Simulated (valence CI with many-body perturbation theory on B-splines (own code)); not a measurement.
Forbidden lines of Cn C

Computed by valence CI with perturbative core correlation (CI+MBPT): three valence electrons over a frozen Dirac-Fock core [Ne], a basis of 11 s, 11 p, 9 d, 7 f, 5 g, 2 h, 1 i functions for each j, with the one-electron correlation potential Σ1, the two-electron term Σ2, the three-electron term Σ3, Breit, model QED; selected CI, second order for the rest (own B-spline code, finite nucleus).

No measured spectrum was set against this ion. As an estimate, large intervals hold to a few tenths of a per cent, small ones and those within an open d or f shell to about a per cent. The start configuration was taken from a lighter ion of the sequence.

Lines 1 to 20 of 20 in falling wavelength, among levels below 584.50 Ry, chosen from the decays that carry over 1 % of a level's rate. Wavelengths and rates use the calculated energies. Electric multipoles are in the length gauge, E1 and E2 with the static RPA response of the core. Weak lines are less certain than strong ones. Lines between different terms over intervals too small for the method are left out, as are lines whose strength nearly cancels. The highest levels of a list are the least certain.

Levels are named by their leading jj configuration (3d3/2^4 stands for four electrons in 3d with j = 3/2), which in mixed levels can hold well under half, so a name can repeat and another be missing. Letters in brackets count levels of one name in rising energy.

```tsv
λ vac (nm)	Upper	Lower	Type	A (s⁻¹)	Branch %
0.4206	(3s 3p3/2 3d5/2) J=9/2	(3s 3p1/2 3d5/2) J=5/2 [b]	E2	1.45e+09	1.1
0.4179	(3s 3p3/2 3d5/2) J=9/2	(3s 3p1/2 3d5/2) J=7/2	M1	1.07e+11	79.6
0.4179	(3s 3p3/2 3d5/2) J=9/2	(3s 3p1/2 3d5/2) J=7/2	E2	8.13e+09	6.1
0.4176	(3s 3p1/2 3p3/2) J=3/2 [a]	(3s 3p1/2^2) J=1/2	M1	1.11e+11	7.1
0.4141	(3s 3p3/2 3d5/2) J=9/2	(3s 3p1/2 3d5/2) J=5/2 [a]	E2	1.56e+10	11.6
0.4131	(3s 3p1/2 3p3/2) J=5/2	(3s 3p1/2^2) J=1/2	E2	2.07e+10	33.7
0.4095	(3s^2 3p3/2) J=3/2	(3s^2 3p1/2) J=1/2	M1	1.07e+11	46.5
0.4095	(3s^2 3p3/2) J=3/2	(3s^2 3p1/2) J=1/2	E2	2.52e+10	11.0
0.4076	(3s 3p3/2 3d5/2) J=1/2	(3s 3p1/2 3d5/2) J=3/2	M1	1.08e+11	1.6
0.3724	(3s 3p1/2 3p3/2) J=5/2	(3s^2 3p1/2) J=1/2	M2	9.51e+08	1.5
0.3398	(3s 3p1/2 3d3/2) J=3/2 [a]	(3s^2 3p1/2) J=1/2	E2	1.09e+10	3.5
0.3365	(3s 3p1/2 3d3/2) J=5/2	(3s^2 3p1/2) J=1/2	E2	4.47e+10	40.6
0.3336	(3p1/2^2 3d3/2) J=3/2	(3s 3p1/2^2) J=1/2	E2	6.74e+10	14.6
0.2917	(3s 3p3/2 3d5/2) J=7/2 [a]	(3s^2 3p3/2) J=3/2	E2	8.56e+10	1.2
0.2911	(3p1/2 3d3/2 3d5/2) J=7/2	(3s 3p1/2 3d3/2) J=5/2	E2	8.88e+10	2.5
0.2896	(3s 3p1/2 3d5/2) J=5/2 [b]	(3s^2 3p1/2) J=1/2	E2	1.58e+11	5.1
0.2894	(3s 3p1/2 3d5/2) J=3/2	(3s^2 3p1/2) J=1/2	E2	1.71e+11	3.0
0.2886	(3p1/2 3d3/2 3d5/2) J=7/2	(3s 3p1/2 3d3/2) J=3/2 [a]	E2	4.20e+10	1.2
0.2886	(3p1/2^2 3d5/2) J=5/2	(3s 3p1/2^2) J=1/2	E2	1.36e+11	4.3
0.2884	(3s 3p3/2 3d5/2) J=1/2	(3s^2 3p3/2) J=3/2	E2	1.70e+11	2.6
```

Run time: the calculation behind this took 1.9 min on one thread of Arm Neoverse V1. The host was shared with other jobs, which can slow a run.
